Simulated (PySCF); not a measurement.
Predicted microwave data (PySCF 2.14.0, PBE0-D3(BJ)/def2-SVP geometry optimisation, gas phase) for one isomer of C8H9F3:

```
Rotational constants : A = 1400, B = 1059, C = 707.9 MHz
Dipole components    : |μa| = 0.78 D, |μb| = 1.83 D, |μc| = 0.71 D
Inertial defect      : -124.25 u·Å²
κ                    : 0.02
```

Question: Which structure is it? (One computed conformer of each.)
A. `[CH2:1]=[CH:2][C@@H:3]1[CH2:4][C:5](=[CH2:6])[C@H:7]1[C:8]([F:9])([F:10])[F:11]` with C1–C2–C3–C4 -127°, C2–C3–C4–C5 -136°, C3–C4–C5–C6 -159°, C4–C5–C7–C8 -135°, C2–C3–C7–C5 136°
B. `[CH2:1]=[CH:2][CH:3]([CH:4]=[CH2:5])/[CH:6]=[CH:7]\[C:8]([F:9])([F:10])[F:11]` with C1–C2–C3–C4 132°, C2–C3–C4–C5 -130°, C2–C3–C6–C7 117°
C. `[F:1][C:2]([F:3])=[C:4]([F:5])[C@@H:6]1[CH2:7][C@H:8]2[CH2:9][CH2:10][C@@H:11]12` with C2–C4–C6–C7 -130°
D. `[CH2:1]=[CH:2][C@@H:3]1[CH2:4][C:5](=[CH2:6])[C@@H:7]1[C:8]([F:9])([F:10])[F:11]` with C1–C2–C3–C4 -126°, C2–C3–C4–C5 -138°, C3–C4–C5–C6 -161°, C4–C5–C7–C8 105°, C2–C3–C7–C5 136°

Answer: D. It is C=C[C@@H]1CC(=C)[C@@H]1C(F)(F)F, an asymmetric top, point group C1. The candidates at the same level (rigid rotor, commonest isotopes):

```tsv
SMILES	A (MHz)	B (MHz)	C (MHz)	μa (D)	μb (D)	μc (D)	Δ (u·Å²)	point group	rotor
C=CC(C=C)/C=C\C(F)(F)F	1523	749.6	615.8	1.71	0.00	1.52	-185.47	–	asymmetric top
C=C[C@@H]1CC(=C)[C@@H]1C(F)(F)F	1400	1059	707.9	0.78	1.83	0.71	-124.25	C1	asymmetric top
FC(F)=C(F)[C@@H]1C[C@H]2CC[C@H]21	2367	624.0	564.4	1.78	0.56	0.27	-127.92	C1	near-prolate asymmetric top
C=C[C@@H]1CC(=C)[C@H]1C(F)(F)F	1403	973.2	661.1	1.58	1.52	0.45	-115.01	C1	asymmetric top
```

`C=C[C@@H]1CC(=C)[C@H]1C(F)(F)F` has B 8 % too low; `C=CC(C=C)/C=C\C(F)(F)F` has B 29 % too low; `FC(F)=C(F)[C@@H]1C[C@H]2CC[C@H]21` has A 69 % too high. No structure here is proved a minimum.

Timing: 4 timed runs behind this (PBE0-D3(BJ)/def2-SVP geometry optimisation; inputs of 20 atoms) took 3.5 to 15 min of wall time each, on 1 to 2 threads of Intel Xeon or Intel Xeon Platinum 8259CL (where recorded). Some hosts were shared with other jobs, which can slow a run.
